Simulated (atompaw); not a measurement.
## Plane-wave convergence, PAW (atompaw) potential for thallium (Tl)

```json
{
 "Element": "thallium",
 "Generator": "atompaw 4.2.0.5",
 "Type": "PAW",
 "Functional": "PBEsol",
 "Relativity": "scalar-relativistic",
 "Frozen core": "[Kr] 4d10 4f14",
 "Valence charge": "21",
 "Reference configuration": "5s2 5p6 5d10 6s1 6p0 (charge +2)",
 "Partial waves": "5s (bound): rc 1.45 bohr; 6s (bound): rc 1.95 bohr; 5p (bound): rc 1.25 bohr; 6p (bound, empty): rc 1.95 bohr; 5d (bound): rc 1.90 bohr; 5d channel at -1.95 Ry: rc 1.95 bohr",
 "Local potential": "bessel scheme, radius 1.50 bohr",
 "Core correction": "smooth core density matched at 1.05 bohr",
 "Augmentation charge": "besselshape compensation charge, radius 1.50 bohr; PAW radius 1.95 bohr; waves and projectors: custom rrkj gramschmidtortho"
}
```

The pseudo-atom Hamiltonian at the reference potential is diagonalised in spherical Bessel functions j_l(qr) that vanish at 20 bohr, with q² up to the cutoff. All-electron valence levels (Ry): 5s -10.9492, 6s -1.8687, 5p -6.9113, 6p -1.1732, 5d -2.4396.

**Question.** How do the lowest levels (Ry) of each channel move with the cutoff, and are there ghosts?

**Answer.**

```csv
cutoff (Ry),s #1,s #2,s #3,p #1,p #2,p #3,d #1,f #1,Σ f·Δε (mRy)
8,-7.3685,-1.8552,-0.6254,-1.1920,-0.4568,-0.2425,-1.2946,-0.3001,52942.5
12,-10.0913,-1.8679,-0.6324,-1.2131,-0.6226,-0.4250,-1.9168,-0.3017,41134.4
18,-10.8536,-1.8683,-0.6326,-5.3304,-1.1728,-0.4511,-2.3576,-0.3024,10498.5
25,-10.9396,-1.8686,-0.6326,-6.5845,-1.1730,-0.4512,-2.4311,-0.3026,2066.2
35,-10.9478,-1.8687,-0.6326,-6.8697,-1.1731,-0.4513,-2.4388,-0.3027,260.9
40,-10.9482,-1.8687,-0.6327,-6.8928,-1.1731,-0.4513,-2.4391,-0.3027,119.1
50,-10.9490,-1.8687,-0.6327,-6.9096,-1.1732,-0.4513,-2.4395,-0.3027,12.3
60,-10.9491,-1.8687,-0.6327,-6.9107,-1.1732,-0.4513,-2.4396,-0.3027,5.4
80,-10.9491,-1.8688,-0.6327,-6.9110,-1.1732,-0.4513,-2.4396,-0.3027,2.8
100,-10.9492,-1.8688,-0.6327,-6.9113,-1.1732,-0.4513,-2.4396,-0.3027,0.7
120,-10.9492,-1.8688,-0.6327,-6.9113,-1.1732,-0.4513,-2.4396,-0.3027,0.5
400,-10.9492,-1.8688,-0.6327,-6.9114,-1.1732,-0.4513,-2.4396,-0.3027,0.0
```

Result: no extra level below or beside the all-electron valence levels (s, p, d, f tested); 10 mRy is reached at 55 Ry and 1 mRy at 100 Ry.

Time and hardware: the atompaw run behind this took 11 s on one thread (processor not recorded).
